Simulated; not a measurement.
A set of 12 reactions (group exchange), with CCSD(T)/CBS values in kJ/mol:

| reaction | ΔE |
| --- | --- |
| `C[O][W](=[NH])(=[NH])[O]C` + `O/C=N/[SiH3]` → `C/C(O)=N\[SiH3]` + `C[O][W](=[NH])(=[NH])[OH]` | -72.3 |
| `C[O][AlH][SeH]` + `CC#N` → `N#CC[SeH]` + `C[O][AlH2]` | 193.6 |
| `F/C=[CH]\[GeH2][F]` + `[CH3][GeH3]` → `[F][GeH2][CH2][GeH3]` + `C=CF` | -2.4 |
| `B[CH](Cl)[GaH][OH]` + `[GaH3]` → `[OH][GaH][GaH2]` + `BCCl` | -40.8 |
| `[SiH3][O][Al]([Cl])[Cl]` + `C=C1C[SiH2]1` → `C=C1C[SiH]1[SiH3]` + `[OH][Al]([Cl])[Cl]` | 96.3 |
| `CN[SiH](C)F` + `CC[SeH]` → `C[SiH](F)[SeH]` + `CCNC` | 20.0 |
| `O[SiH2]S[SiH](Cl)Cl` + `C=CC(C)=S` → `C=C[SiH2]S[SiH](Cl)Cl` + `CC(O)=S` | 90.7 |
| `BCCI` + `N#CS[SiH3]` → `B[SiH2]SC#N` + `CCI` | 12.5 |
| `CCCCCCCC=O` + SiH₄ → `O=CC[SiH3]` + `CCCCCC` | -31.8 |
| `NC[TeH]` + `N[SiH2]S` → `N[SiH2][TeH]` + `NCS` | 11.9 |
| `[CH3][GeH2][Br]` + `C#C` → `C#[C][GeH2][CH3]` + HBr | 66.7 |
| `CCC#CCC` + `CC` → `CCC#CCCC` + CH₄ | -10.9 |

Program: an electronic-structure code. Geometries: PBE0-D4/def2-TZVP. ΔE: electronic, gas phase. CCSD(T)/CBS is the MP2 limit (def2-TZVPP, def2-QZVPP) plus CCSD(T) − MP2 in def2-TZVPP, frozen cores. This one scheme is used for every species. Double bonds are as drawn, so ΔE can hold a change between cis and trans. DFT in def2-TZVPP. def2 core potentials past Kr. For Br, Ga, Ge, I, Se, Te, W outer-core shells are correlated without core-valence functions, which leaves a few kJ/mol of doubt a bond. Scalar relativity is left out up to krypton. One conformer a species, not always the lowest. Close contacts that the SMILES don't draw, and that count in the energies: Cl···B 2.10 Å in `B[CH](Cl)[GaH][OH]`; S···B 2.08 Å in `B[SiH2]SC#N`.

(1) Give the mean, mean absolute and largest difference (level minus CCSD(T)/CBS, kJ/mol) for: r2SCAN-D4, PBE0-D4, ωB97X-V, B2PLYP, PBE, PBE0, HF/def2-TZVPP, MP2/def2-TZVPP, CCSD(T)/def2-TZVPP, HF/def2-QZVPP, MP2/def2-QZVPP, SCS-MP2/def2-QZVPP, MP2/CBS(def2), CCSD/CBS(def2). (An estimate is asked.)

The largest T1 diagnostic in the set is 0.020, for `C[O][W](=[NH])(=[NH])[OH]` (customary mark 0.02).

CCSD(T)/CBS is a level of theory with its own doubt, and the functionals carry their triple-zeta basis error, so these figures describe this set and don't rank the functionals.

Results:

(1) Computed: 
```csv
level,mean,mean absolute,largest
r2SCAN-D4,-2.3,4.7,-13.2
PBE0-D4,-4.8,6.4,-18.0
ωB97X-V,-1.0,3.8,-14.4
B2PLYP,1.3,3.7,-7.4
PBE,-6.5,9.2,-26.9
PBE0,-4.2,6.7,-16.4
HF/def2-TZVPP,8.5,14.9,58.0
MP2/def2-TZVPP,1.1,3.4,11.9
CCSD(T)/def2-TZVPP,0.2,2.6,-6.3
HF/def2-QZVPP,8.9,15.0,58.9
MP2/def2-QZVPP,1.2,2.7,10.0
SCS-MP2/def2-QZVPP,2.7,3.8,12.3
MP2/CBS(def2),0.9,2.8,8.5
CCSD/CBS(def2),1.1,2.5,9.6
```

Wall times of runs on species here (2 to 25 atoms): PBE0-D4/def2-TZVPP single point (48 runs), 0.25 to 6 s each on 2 to 4 threads, plus one NVIDIA H100 GPU for 7 of the runs; wB97X-V/def2-TZVPP single point (48 runs), 0.75 to 13 s each on 2 to 4 threads, plus one NVIDIA H100 GPU for 7 of the runs; PBE0-D4/def2-TZVP relaxation (48 runs), 0.85 s to 3.6 min each on 2 to 4 threads, plus one NVIDIA H100 GPU for 9 of the runs; PBE0-D4/def2-TZVP vibrational analysis (37 runs), 1.7 s to 3.6 min each on 2 to 4 threads, plus one NVIDIA H100 GPU for 3 of the runs. They ran on various AMD EPYC, Arm Neoverse and Intel Xeon processors (where recorded). Some hosts and some GPUs were shared with other jobs. The program was a development build.
